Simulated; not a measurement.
The numbers below are computed, except where a source is named.
Species: Pd4+. Configuration: [Kr] 4d6 (the NIST ground configuration). Level of theory: Dirac Kohn-Sham, SOGGA, spin-unpolarised, spherical densities, finite nucleus; open shells fill j = l - 1/2 first; Fermi nuclear charge, rms radius 4.5318 fm (a radial shooting solver on a logarithmic mesh with Libxc functionals).

Normalised radial functions P(r) = r R(r) (large component), r in bohr:

r           4p3/2
0.003362   0.0052
0.004485   0.0090
0.005934   0.0151
0.007851   0.0251
0.01039    0.0411
0.01385    0.0670
0.01833    0.1047
0.02426    0.1582
0.03235    0.2301
0.0428     0.3097
0.05664    0.3790
0.07554    0.3995
0.09995    0.3179
0.1322     0.0985
0.175     -0.2312
0.2334    -0.5413
0.3088    -0.5939
0.4086    -0.2539
0.5449     0.3971
0.721      0.9651
0.954      1.1286
1.272      0.8544
1.684      0.4423
2.228      0.1501
2.947      0.0306
3.931      0.0030
5.201      0.0001
6.882      0.0000

4p3/2: eigenvalue -106.36 eV, 2 radial nodes at r = 0.145, 0.461 bohr, <r> = 1.02 bohr, 90 % of the charge inside 1.50 bohr.

Timing: the run behind this took 0.09 s of wall time on one thread (processor not recorded).
